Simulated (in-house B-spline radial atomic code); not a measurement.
# RPA and G0W0 on wB97X: No

Configuration [Rn] 5f14 7s2, mean-field start wB97X. Computed with an all-electron radial atomic-structure program (B-spline basis): all electrons, scalar-relativistic (spin-free one-electron X2C), finite nucleus, each spin shell either full or empty, empty states to l = 9 with an (l + 1/2)⁻⁴ tail; G0W0 by contour deformation at full frequency.

Without the two-electron picture change, the correlation of inner shells comes somewhat too large for so heavy an element.

Command:
```bash
python run_gw.py task.json out
```
Settings (radii: box in bohr, nucleus in fm):
```
Z                        102
electrons                102
configuration            [Rn] 5f14 7s2
hamiltonian              x2c
method                   wb97x
lmax                     9
rms_radius               5.89892
spin_polarised           False
box_radius               40
intervals                71
ion_configuration        [Rn] 5f14 7s1
```

Run time, properties included: 39 s on 1 thread of Arm Neoverse N1, with other jobs on the host.

Energies (hartree):

```csv
term,value
mean-field total,-36602.40079
Hartree-Fock functional on these orbitals,-36588.96817
direct second order,-11.253
second-order exchange,2.6882
SOSEX correction,2.5074
```

(1) What is the RPA correlation energy, and what remains with SOSEX?

Quasi-particle levels (eV):

| level | occupied | mean field | Σx - vxc | Σc | QP weight | G0W0 |
| --- | --- | --- | --- | --- | --- | --- |
| 7s | yes | -6.501 | 0.98 | ? | ? | ? |

G0W0 = mean field + (Σx - vxc) + Σc, with Σc (partial-wave tail included) taken at the quasi-particle energy. Only the outer levels were computed. Levels of low weight are left out.

(2) Where does G0W0 put 7s?

(3) What does it cost to remove one electron (to [Rn] 5f14 7s1) by differences of total energies, each species on its own start (correlation terms add to the Hartree-Fock functional)?

## Answers

(1) RPA gives -9.7087 hartree (-2.59 eV per electron); RPA + SOSEX gives -7.2013, and the second-order doubles -8.5648 hartree (no singles). SOSEX takes back 26 % of the RPA value.

(2) At -6.740 eV, with Σc = -1.22 eV and a quasi-particle weight of 0.945. The tabulated removal energy is 6.626 eV (NIST, measured); the calculation leaves out spin-orbit coupling, Breit and QED terms, and what these don't explain is the method's own error.

(3) wB97X 6.789 eV, Hartree-Fock functional 5.344 eV, + RPA 6.527 eV, + RPA + SOSEX 6.293 eV, + second order 7.091 eV. Tabulated: 6.626 eV (NIST, measured); the calculation leaves out spin-orbit coupling, Breit and QED terms, and what these don't explain is the method's own error.
